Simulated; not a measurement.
Minus the highest occupied eigenvalue as an estimate of the ionisation energy, Mo20+ to Mo39+. The LB94 potential has the -1/r tail that LDA and GGA lack but no energy functional. Method: scalar-relativistic Kohn-Sham, LB94 model potential, spin-polarised, spherical densities, finite nucleus; open shells are filled with parallel spins first (spin-orbit coupling, left out, can overturn this in heavy ions); Fermi nuclear charge, rms radius 4.4091 fm; computed with a radial shooting solver on a logarithmic mesh with Libxc functionals.

species	configuration	HOMO	-e(HOMO) (eV)	<r> (bohr)	IE, NIST (eV)	kind
Mo20+	[Ar] 3d4	3d up	884.46	0.361	890	theory
Mo21+	[Ar] 3d3	3d up	946.04	0.355	953	theory
Mo22+	[Ar] 3d2	3d up	1009.0	0.349	1019	theory
Mo23+	[Ar] 3d1	3d up	1073.3	0.343	1082	theory
Mo24+	[Ar]	3p	1267.5	0.378	1263	semi-emp.
Mo25+	[Ne] 3s2 3p5	3p down	1327.3	0.374	1320	semi-emp.
Mo26+	[Ne] 3s2 3p4	3p down	1387.7	0.370	1385	semi-emp.
Mo27+	[Ne] 3s2 3p3	3p up	1458.3	0.367	1462	semi-emp.
Mo28+	[Ne] 3s2 3p2	3p up	1520.8	0.363	1537	semi-emp.
Mo29+	[Ne] 3s2 3p1	3p up	1583.9	0.359	1587	semi-emp.
Mo30+	[Ne] 3s2	3s	1734.0	0.368	1730	semi-emp.
Mo31+	[Ne] 3s1	3s up	1799.5	0.365	1790.9	semi-emp.
Mo32+	[Ne]	2p	4265.5	0.131	4259	semi-emp.
Mo33+	[He] 2s2 2p5	2p down	4437.1	0.129	4430	semi-emp.
Mo34+	[He] 2s2 2p4	2p down	4608.7	0.128	4618	semi-emp.
Mo35+	[He] 2s2 2p3	2p up	4825.9	0.126	4800	semi-emp.
Mo36+	[He] 2s2 2p2	2p up	5006.5	0.125	5084	semi-emp.
Mo37+	[He] 2s2 2p1	2p up	5186.8	0.124	5287	semi-emp.
Mo38+	[He] 2s2	2s	5540.9	0.144	5548	semi-emp.
Mo39+	[He] 2s1	2s up	5711.1	0.143	5713.2	theory

Reference values: NIST Atomic Spectra Database (exp. = measured, semi-emp. = semi-empirical, theory = theoretical value adopted there). Open shells are spherical and high-spin; term and fine-structure splittings are not resolved.

Cost: 20 timed runs behind this needed 0.05 to 0.13 s of wall time each (median 0.1 s), on one thread (processor not recorded).
